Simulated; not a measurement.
One start relaxed at several levels (unnamed code in def2-TZVP; correlated levels with the program's default frozen cores; r2SCANh unrestricted, CAM-B3LYP unrestricted, MP2 restricted, CCSD(T) restricted): silicon monosulfide, multiplicity 1.

```xyz
2

Si     1.0138    -0.0071     0.0044
S     -1.0138     0.0071    -0.0044
```
Charge 0, spin multiplicity 1.

MP2 started from a stationary point reached with r2SCANh/def2-TZVP; CCSD(T) started from a stationary point reached with r2SCANh/def2-TZVP. Bonds are judged by distance (1.2 times the sum of covalent radii, 1.32 for bridging hydrogen, 1.5 where pieces are held stiffly; atoms across a flat four-ring of two O, N, S or halogen bridges, and doubly bridged s-block atoms, are not joined).

```csv
level,first stationary point,lowering from it (kcal/mol),final structure,point group,S–Si bonds (Å),lowest mode (cm⁻¹),"rough cost (core-s, shared machine)"
r2SCANh,minimum,0.0,same bonds,C∞v,1.931,763,40
CAM-B3LYP,minimum,0.0,same bonds,C∞v,1.920,781,30
MP2,minimum,0.0,same bonds,C∞v,1.942,752,20 (from a pre-relaxed start)
CCSD(T),minimum,0.0,same bonds,C∞v,?,?,100 (from a pre-relaxed start)
```

**Question.** Estimate the withheld CCSD(T) entries.

**Answer.** 
- CCSD(T), S–Si bonds (Å): 1.946
- CCSD(T), lowest mode (cm⁻¹): 742

No other multiplicity that converged ends lower.
r2SCANh, CAM-B3LYP: At the end point <S²> = 0.00.
CCSD(T): The T1 diagnostic is 0.022, a warning sign for a single-reference method.
